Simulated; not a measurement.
Compare A (`C=C([SiH3])S`) with its isomer B (`CC1[SiH2]S1`).

Calculated with an electronic-structure code (gas phase, PBE0-D4/def2-TZVP geometries, no zero-point term in ΔE). CCSD(T)/CBS adds triple-zeta CCSD(T) − MP2 to the extrapolated MP2 energy (def2 sets, frozen cores). Functionals use def2-TZVPP. B3LYP here is the variant with VWN-RPA as its local correlation; programs differ in this. Each species was taken in one conformer, which may not be the lowest.

Question: Which is lower in electronic energy at CCSD(T)/CBS, and by how much? (Estimate.)

Answer: the program gave: B, by 79.8 kJ/mol.

Question: Give E(B) − E(A) in kJ/mol with B3LYP, r2SCAN-D4, PBE0-D4, ωB97M-V, HF/def2-TZVPP, BLYP-D4, CCSD/def2-TZVPP. (Best estimate.)

Answer: Computed: B3LYP -67.8, r2SCAN-D4 -86.3, PBE0-D4 -92.0, ωB97M-V -81.8, HF/def2-TZVPP -58.4, BLYP-D4 -59.3, CCSD/def2-TZVPP -74.4. None reverses the order clearly.

Question: Does the order hold for the free energy at 298.15 K (harmonic terms from PBE0-D4)? (An estimate is asked.)

Answer: Computed: Yes: G(B) − G(A) = -58.7 kJ/mol, for one conformer each.

Largest T1 diagnostic: 0.012.

In def2-TZVPP, CCSD(T) changes the Hartree–Fock value by −16.9 kJ/mol (the triples alone add −0.9 kJ/mol) and MP2 changes it by −30.0 kJ/mol. From r2SCAN to r2SCAN0 (25 % exact exchange), in def2-TZVPP and without D4, E(B) − E(A) moves by −5.7 kJ/mol.

Wall times of runs on species here (10 atoms): BLYP-D4/def2-TZVPP single point (2 runs), 3 to 3.1 s each; r2SCAN-D4/def2-TZVPP single point (2 runs), 7.5 s each; PBE0-D4/def2-TZVP relaxation (2 runs), 29 to 35 s each; PBE0-D4/def2-TZVP vibrational analysis (2 runs), 2.9 to 3.2 min each. They ran on 2 threads of Arm Neoverse V1 or Arm Neoverse V2. The hosts were shared, so the times are rough. The program was a development build.
